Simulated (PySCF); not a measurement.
**Radial density of Fm (fermium, neutral)**

r2SCAN, [Rn] 5f12 7s2, one real determinant. Calculation: PySCF 2.14, in cc-pVTZ-X2C (11s10p8d6f3g1h, 161 functions); the spin-free X2C one-electron Hamiltonian (Gaussian nucleus).

```json
{"r (bohr)": "0.0109", "4πr²ρ (e/bohr)": "138.9", "4πr²(ρα − ρβ)": "0.0001"}
{"r (bohr)": "0.0183", "4πr²ρ (e/bohr)": "135.1", "4πr²(ρα − ρβ)": "0.0001"}
{"r (bohr)": "0.0307", "4πr²ρ (e/bohr)": "194.1", "4πr²(ρα − ρβ)": "-0.0002"}
{"r (bohr)": "0.0517", "4πr²ρ (e/bohr)": "174.5", "4πr²(ρα − ρβ)": "0.0022"}
{"r (bohr)": "0.0869", "4πr²ρ (e/bohr)": "181.7", "4πr²(ρα − ρβ)": "0.0693"}
{"r (bohr)": "0.146", "4πr²ρ (e/bohr)": "151.9", "4πr²(ρα − ρβ)": "0.4146"}
{"r (bohr)": "0.246", "4πr²ρ (e/bohr)": "146.5", "4πr²(ρα − ρβ)": "0.4919"}
{"r (bohr)": "0.413", "4πr²ρ (e/bohr)": "65.63", "4πr²(ρα − ρβ)": "0.0748"}
{"r (bohr)": "0.695", "4πr²ρ (e/bohr)": "47.37", "4πr²(ρα − ρβ)": "1.9766"}
{"r (bohr)": "1.17", "4πr²ρ (e/bohr)": "19.46", "4πr²(ρα − ρβ)": "1.5390"}
{"r (bohr)": "1.97", "4πr²ρ (e/bohr)": "5.117", "4πr²(ρα − ρβ)": "0.2288"}
{"r (bohr)": "3.31", "4πr²ρ (e/bohr)": "0.9158", "4πr²(ρα − ρβ)": "0.0101"}
{"r (bohr)": "5.57", "4πr²ρ (e/bohr)": "0.2258", "4πr²(ρα − ρβ)": "-0.0048"}
{"r (bohr)": "9.36", "4πr²ρ (e/bohr)": "0.005947", "4πr²(ρα − ρβ)": "-0.0004"}
```

Densities and radii are taken from the X2C orbitals without a picture-change correction, which distorts them close to the nucleus.

⟨L²⟩ = 24.04 against 30 for a pure H term, so this real determinant mixes terms. Spin-orbit coupling, absent here, splits the open shell strongly.

(1) Where is the radial spin density 4πr²(ρα − ρβ) most negative, and why is it negative at all?

Results:

(1) Around r = 5.57 bohr, down to -0.0048 e/bohr: exchange with the open shell polarises the paired shells in an unrestricted calculation.

The PySCF run behind this took 34 s of wall time on one thread of Arm Neoverse V2. The host was shared, so the time is rough. Work shared with other runs, such as the integrals, isn't counted.
